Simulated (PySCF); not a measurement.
Q: Write Cartesian coordinates for `CC[C@H]1CN[SiH2]C1` as optimised with GFN2-xTB.

A: 
```xyz
20
C5H13NSi angstrom
C      2.5169   -0.8054   -0.0405
C      1.5559    0.3280    0.3011
C      0.1973    0.1960   -0.3864
C     -0.5838   -1.0435    0.0583
N     -1.9491   -0.8546   -0.3887
Si    -2.4577    0.7802   -0.4696
C     -0.6997    1.4090   -0.1228
H      3.4876   -0.6296    0.4184
H      2.6546   -0.8761   -1.1173
H      2.1370   -1.7576    0.3211
H      2.0033    1.2783   -0.0014
H      1.4076    0.3636    1.3838
H      0.3520    0.1148   -1.4676
H     -0.5268   -1.1508    1.1517
H     -0.1745   -1.9529   -0.3921
H     -2.5476   -1.6522   -0.2584
H     -3.4080    1.2191    0.5614
H     -2.9772    1.0763   -1.8071
H     -0.3897    2.2571   -0.7291
H     -0.6033    1.7110    0.9212
```

Orientation and origin are arbitrary. Atoms count from 1 in this order. N5 (silicon-bound nitrogen) has angles 125.9°, 114.7° and 114.7°, sum 355.3°, 0.17 Å off the plane of its three neighbours. The 5-membered ring C3–C4–N5–Si6–C7 has internal angles of 91.9° to 114.7°; it is puckered, 0.17 Å rms from its mean plane, widest ring torsion 42°. Si6 (SiH2 silicon) has angles from 91.9° to 116.3°. Of the pairs four or more bonds apart, C4···H10 is among the closest relative to their van der Waals radii: 2.83 Å, 97 % of the sum of Bondi's values.

Bonds between heavy atoms (Å): C1–C2 1.525, C2–C3 1.528, C3–C4 1.531, C4–N5 1.449, N5–Si6 1.714, Si6–C7 1.899, C3–C7 1.532.

Structure optimised with GFN2-xTB, isolated species.

Point group: C1 (no symmetry element, even within 0.4 Å). Whether it is a minimum is left open (no frequencies). One conformer, not necessarily the lowest (C1–C2–C3–C4 64°, C2–C3–C4–N5 165°, C3–C4–N5–Si6 -30°, C4–N5–Si6–C7 8°, N5–Si6–C7–C3 16°).

The numbers are calculated, not measured.

Time and hardware: the TDDFT CAM-B3LYP/def2-SVPD run behind this (20 atoms in its input) took 47 s of wall time on one thread of Intel Xeon 6975P-C, with a peak memory of 1.2 GiB. The host was shared, so the time is rough.
